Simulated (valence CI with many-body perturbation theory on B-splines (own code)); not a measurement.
# No89+: electric-dipole lines

Method: valence CI with perturbative core correlation (CI+MBPT): three valence electrons over a frozen Dirac-Fock core [Ne], a basis of 11 s, 11 p, 9 d, 7 f, 5 g, 2 h, 1 i functions for each j, with the one-electron correlation potential Σ1, the two-electron term Σ2, the three-electron term Σ3, Breit, model QED; selected CI, second order for the rest (own B-spline code, finite nucleus).

The last digits are not significant, and no measured levels were compared; by estimate large intervals hold to a few tenths of a per cent, small ones and those within an open d or f shell to about a per cent.

Lines 1 to 50 of 277 in falling wavelength, among levels below 41036 × 10³ cm⁻¹, chosen from the strongest by gf and those to the six lowest levels. Wavelengths and rates use the calculated energies. Electric multipoles are in the length gauge, E1 and E2 with the static RPA response of the core. Weak lines are less certain than strong ones. Lines between different terms over intervals too small for the method are left out, as are lines whose strength nearly cancels. The highest levels of a list are the least certain.

Levels are named by their leading jj configuration (3d3/2^4 stands for four electrons in 3d with j = 3/2), which in mixed levels can hold well under half, so a name can repeat and another be missing. Letters in brackets count levels of one name in rising energy.

```
λ vac (Å)                          Upper                          Lower   A (s⁻¹)  S (a.u.)
    51.58     (3s 3p1/2 3p3/2) J=3/2 [a]             (3s^2 3p3/2) J=3/2  3.98e+09  1.08e-03
    49.81      (3p1/2 3p3/2 3d5/2) J=9/2     (3s 3p3/2 3d5/2) J=7/2 [b]  1.92e+10  1.17e-02
    47.05     (3s 3p1/2 3d3/2) J=3/2 [a]     (3s 3p1/2 3p3/2) J=3/2 [b]  2.43e+09  5.00e-04
    46.79          (3p1/2 3d3/2^2) J=5/2             (3s 3d3/2^2) J=3/2  2.78e+10  8.42e-03
    46.07         (3s 3p1/2 3p3/2) J=5/2             (3s^2 3p3/2) J=3/2  3.74e+10  1.08e-02
    45.87         (3s 3p1/2 3d5/2) J=7/2             (3s^2 3d5/2) J=5/2  5.34e+10  2.03e-02
    44.66     (3s 3d3/2 3d5/2) J=7/2 [a]     (3s 3p3/2 3d5/2) J=5/2 [b]  3.03e+10  1.07e-02
    44.51          (3p1/2 3d3/2^2) J=3/2             (3s 3d3/2^2) J=5/2  3.62e+10  6.30e-03
    44.45      (3p1/2 3p3/2 3d3/2) J=7/2     (3s 3p3/2 3d3/2) J=5/2 [b]  3.15e+10  1.09e-02
    44.19     (3s 3p3/2 3d3/2) J=5/2 [b]             (3s 3p3/2^2) J=3/2  2.49e+10  6.36e-03
    44.13      (3p1/2 3p3/2 3d5/2) J=9/2     (3s 3p3/2 3d5/2) J=7/2 [a]  2.00e+10  8.50e-03
    43.50     (3s 3p1/2 3d3/2) J=3/2 [a]         (3s 3p1/2 3p3/2) J=5/2  4.46e+09  7.24e-04
    43.36     (3s 3p1/2 3d5/2) J=5/2 [b]             (3s^2 3d5/2) J=5/2  4.35e+10  1.05e-02
    43.31          (3p1/2 3p3/2^2) J=1/2             (3s 3p3/2^2) J=1/2  8.28e+10  6.64e-03
    43.28  (3p1/2 3p3/2 3d5/2) J=5/2 [a]     (3s 3p3/2 3d5/2) J=3/2 [a]  4.98e+10  1.19e-02
    43.18      (3p1/2 3p3/2 3d3/2) J=7/2         (3s 3p3/2 3d3/2) J=7/2  3.99e+10  1.27e-02
    42.75         (3s 3p1/2 3d5/2) J=3/2             (3s^2 3d5/2) J=5/2  5.95e+10  9.18e-03
    42.66     (3s 3p1/2 3p3/2) J=3/2 [b]             (3s^2 3p3/2) J=3/2  6.01e+10  9.21e-03
    42.65             (3s 3p1/2^2) J=1/2             (3s^2 3p1/2) J=1/2  9.60e+10  7.36e-03
    42.09         (3s 3p1/2 3d3/2) J=5/2     (3s 3p1/2 3p3/2) J=3/2 [b]  2.76e+10  6.09e-03
    42.01  (3p1/2 3p3/2 3d5/2) J=3/2 [b]         (3s 3p3/2 3d5/2) J=1/2  5.55e+10  8.13e-03
    41.75          (3p1/2^2 3p3/2) J=3/2     (3s 3p1/2 3p3/2) J=3/2 [b]  8.48e+10  1.22e-02
    41.56     (3s 3p3/2 3d3/2) J=5/2 [a]             (3s 3p3/2^2) J=5/2  4.99e+10  1.06e-02
    41.35  (3p1/2 3p3/2 3d3/2) J=3/2 [a]          (3p1/2 3p3/2^2) J=3/2  4.76e+10  6.65e-03
    41.30          (3p1/2^2 3d5/2) J=5/2         (3s 3p1/2 3d5/2) J=3/2  7.28e+10  1.52e-02
    41.06  (3p1/2 3p3/2 3d3/2) J=5/2 [a]     (3s 3p3/2 3d3/2) J=5/2 [a]  6.83e+10  1.40e-02
    40.95  (3p1/2 3p3/2 3d5/2) J=3/2 [a]     (3s 3p3/2 3d5/2) J=5/2 [a]  9.12e+10  1.24e-02
    40.75          (3p1/2^2 3d5/2) J=5/2     (3s 3p1/2 3d5/2) J=5/2 [b]  7.60e+10  1.52e-02
    40.63  (3p1/2 3p3/2 3d5/2) J=7/2 [b]     (3s 3p3/2 3d5/2) J=7/2 [a]  4.17e+10  1.11e-02
    40.58  (3p1/2 3p3/2 3d5/2) J=5/2 [a]     (3s 3p3/2 3d5/2) J=5/2 [a]  4.76e+10  9.43e-03
    39.51     (3s 3p1/2 3d3/2) J=3/2 [a]     (3s 3p1/2 3p3/2) J=3/2 [a]  2.16e+10  2.63e-03
    39.35         (3s 3p1/2 3p3/2) J=1/2             (3s^2 3p3/2) J=3/2  7.14e+10  4.29e-03
    39.34          (3p1/2 3p3/2^2) J=3/2             (3s 3p3/2^2) J=5/2  1.12e+11  1.35e-02
    39.27          (3p1/2^2 3d3/2) J=3/2          (3p1/2^2 3p3/2) J=3/2  1.01e+11  1.21e-02
    39.22         (3s 3p1/2 3d3/2) J=5/2         (3s 3p1/2 3p3/2) J=5/2  1.91e+10  3.42e-03
    39.17  (3p1/2 3p3/2 3d5/2) J=5/2 [b]     (3s 3p3/2 3d5/2) J=7/2 [a]  7.46e+10  1.33e-02
    38.98          (3p1/2^2 3d3/2) J=3/2         (3s 3p1/2 3d3/2) J=5/2  1.56e+11  1.82e-02
    38.93          (3p1/2^2 3p3/2) J=3/2         (3s 3p1/2 3p3/2) J=5/2  1.27e+11  1.48e-02
    38.86          (3p1/2 3d3/2^2) J=5/2  (3p1/2 3p3/2 3d3/2) J=5/2 [a]  4.20e+10  7.30e-03
    38.86  (3p1/2 3p3/2 3d3/2) J=5/2 [b]         (3s 3p3/2 3d3/2) J=7/2  1.13e+11  1.96e-02
    38.84  (3p1/2 3p3/2 3d5/2) J=7/2 [a]         (3s 3p3/2 3d5/2) J=9/2  1.08e+11  2.51e-02
    38.75          (3p1/2^2 3d5/2) J=5/2         (3s 3p1/2 3d5/2) J=7/2  1.43e+11  2.46e-02
    38.16      (3p1/2 3p3/2 3d5/2) J=9/2         (3s 3p3/2 3d5/2) J=9/2  7.58e+10  2.08e-02
    37.48          (3p1/2 3d3/2^2) J=3/2  (3p1/2 3p3/2 3d3/2) J=5/2 [b]  8.63e+10  8.97e-03
    36.56         (3s 3p1/2 3d3/2) J=1/2     (3s 3p1/2 3p3/2) J=3/2 [b]  6.80e+09  3.28e-04
    35.95         (3s 3p1/2 3d3/2) J=5/2     (3s 3p1/2 3p3/2) J=3/2 [a]  6.07e+07  8.35e-06
    35.71          (3p1/2^2 3p3/2) J=3/2     (3s 3p1/2 3p3/2) J=3/2 [a]  1.94e+10  1.74e-03
    34.32     (3s 3p1/2 3d3/2) J=3/2 [b]     (3s 3p1/2 3p3/2) J=3/2 [b]  2.11e+09  1.68e-04
    34.06             (3s^2 3d3/2) J=3/2             (3s^2 3p3/2) J=3/2  4.97e+08  3.88e-05
    32.39     (3s 3p1/2 3d3/2) J=3/2 [b]         (3s 3p1/2 3p3/2) J=5/2  3.30e+10  2.22e-03
```

Cost: the run behind this took 82 s (wall time) on one thread of Arm Neoverse V2. The host was shared, so the time is rough.
